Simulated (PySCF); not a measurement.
**Unknowns**

- structure optimised with GFN2-xTB
- σ from GIAO-PBE0/pcSseg-1
- run in PySCF 2.14
- no relativistic terms, single conformer, isolated molecule, averaged over atoms made equivalent by symmetry, fast rotation or ring inversion

Chemical shifts δ = σref − σ; ¹H (σ = 31.72 ppm) and ¹³C (σ = 186.93 ppm) vs TMS, all at this level. Splittings of carbon signals by F and P are missing where no couplings were computed. Where no couplings were computed, multiplicities follow the n + 1 count of equivalent neighbours, and m marks all less simple cases (inequivalent or close neighbours, rings, F or P nearby). Shifts are as computed. Against solution values, carbons near 30 ppm lie about +3 ppm off and those near 130 ppm about +5 ppm. Of 1211 compounds with measured shifts, 218 miss one by over three times the rms of a fit or turn the order of signals round; such compounds aren't used in these exercises.

Q: C$_{8}$H$_{8}$Si. ¹H NMR (400 MHz, computed): δ 7.98 (d, 2H), 7.70 (m, 1H), 7.70 (m, 2H), 5.09 (d, 2H), 2.05 (t, 1H). ¹³C{¹H} NMR (computed): δ 140.8 (CH), 135.8 (CH), 135.2 (C), 133.3 (CH), 105.1 (CH), 86.5 (C). Identify the compound.

A: `C#C[SiH2]c1ccccc1`. The formula gives 6 degrees of unsaturation (1 ring in the answer). 6 carbon signals for 8 carbons: some carbons are equivalent by symmetry or fast rotation. Carbon types of the structure: 2 × C, 6 × CH, leaving 2 H on heteroatoms. δC 140.8, 135.8, 133.3: aromatic CH. δC 135.2: substituted aromatic carbon. δC 105.1: terminal alkyne carbon. δC 86.5: alkyne carbon; the triple bond shields along its axis, which puts it between sp3 and sp2 carbons.

The data come from this structure; uniqueness wasn't tested.

Q: C$_{6}$H$_{13}$PSi$_{2}$. ¹H NMR (400 MHz, computed): δ 5.07 (m, 1H), 4.44 (m, 6H), 2.40 (s, 6H). ¹³C{¹H} NMR (computed): δ 168.4 (C), 143.0 (C), 21.5 (CH3). Give a structure.

A: SMILES c1(C)c([SiH3])[pH]c([SiH3])c1C. 3 carbon signals for 6 carbons: some carbons are equivalent by symmetry or fast rotation. Carbon types of the structure: 4 × C, 2 × CH3, leaving 7 H on heteroatoms. δC 168.4, 143.0: unsaturated ring carbon. δC 21.5: methyl carbon on an unsaturated ring; a saturated carbon with 1 carbon neighbour and no heteroatom attached. δH 5.07: hydrogen on a ring phosphorus. δH 4.44: hydrogen on a silicon bonded to C.

This is the structure that produced the data.

Of two timed runs behind this (PBE0/pcSseg-1 NMR shielding; inputs of 17 to 22 atoms), the shorter took 2 min of wall time and the longer 2.6 min, on one thread of Intel Xeon at 2.5 GHz (where recorded). Some hosts were shared with other jobs, which can slow a run.
